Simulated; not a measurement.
CH6FNSi, SMILES `CN[SiH2]F`, relaxed with RKS PBE0-D4/def2-TZVP from a PBE-D4/def2-SVP geometry. The force threshold is 0.005 eV/Å; the program also tests the step.

Total charge 0; spin multiplicity 1.

Start:

```xyz
10

C     1.161   -0.497   -0.652
N     0.407    0.021    0.479
Si   -1.275    0.385    0.487
F    -1.680    1.803   -0.250
H     1.705    0.290   -1.225
H     1.906   -1.258   -0.333
H     0.471   -0.998   -1.362
H     0.986    0.425    1.218
H    -1.697    0.518    1.919
H    -1.985   -0.689   -0.281
```

```json
{"step": "1", "energy (eV)": "-13215.1835", "largest force (eV/Å)": "0.927", "largest move (Å)": "0.000"}
{"step": "2", "energy (eV)": "-13215.2388", "largest force (eV/Å)": "0.550", "largest move (Å)": "0.032"}
{"step": "3", "energy (eV)": "-13215.2532", "largest force (eV/Å)": "0.053", "largest move (Å)": "0.027"}
{"step": "4", "energy (eV)": "-13215.2535", "largest force (eV/Å)": "0.031", "largest move (Å)": "0.004"}
{"step": "5 (rejected)", "energy (eV)": "-13215.2534", "largest force (eV/Å)": "0.047", "largest move (Å)": "0.011"}
{"step": "6", "energy (eV)": "-13215.2536", "largest force (eV/Å)": "0.006", "largest move (Å)": "0.005"}
{"step": "7", "energy (eV)": "-13215.2536", "largest force (eV/Å)": "0.004", "largest move (Å)": "0.007"}
{"step": "8", "energy (eV)": "-13215.2537", "largest force (eV/Å)": "0.004", "largest move (Å)": "0.005"}
```

End:

```xyz
10

C     1.149   -0.487   -0.652
N     0.402    0.024    0.478
Si   -1.254    0.379    0.483
F    -1.652    1.745   -0.262
H     1.689    0.296   -1.196
H     1.870   -1.247   -0.338
H     0.463   -0.962   -1.357
H     0.979    0.401    1.213
H    -1.682    0.538    1.891
H    -1.965   -0.687   -0.260
```

Run time 30 s (2 threads of a server CPU on a shared host); peak host memory 0.34 GiB.

Hardware for the timed runs behind this: 2 threads of AMD EPYC 7R13. The machines were shared, and the program was a development build.
